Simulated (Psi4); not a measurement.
Psi4 was given this input:
```
memory 2 GB

molecule mol {
0 3
Te   -0.000000    0.000000   -0.000000
Cl    1.505291   -1.911034   -0.165390
Cl    1.914610    1.501592    0.157462
Cl   -1.505101    1.917131   -0.067694
Cl   -1.914799   -1.507689    0.075622
}

set {
  basis 3-21g
  reference uks
  scf_type pk
}

energy('r2scan')
print_variables()
```

Estimate the nuclear repulsion energy that R2SCAN/3-21G run with Psi4 1.11 returns for this input.

1007.3997 Eh

Predict the total energy from R2SCAN/3-21G.

-8417.4237 Eh

What is the computed <S^2> (R2SCAN/3-21G)?

2.002

These values belong to the triplet set in the input, at a nearly square-planar geometry. The ground state of molecular TeCl4 is a closed-shell singlet with a see-saw shape.

Roughly what does it cost on one core?

about 12 core-seconds (a rough figure).
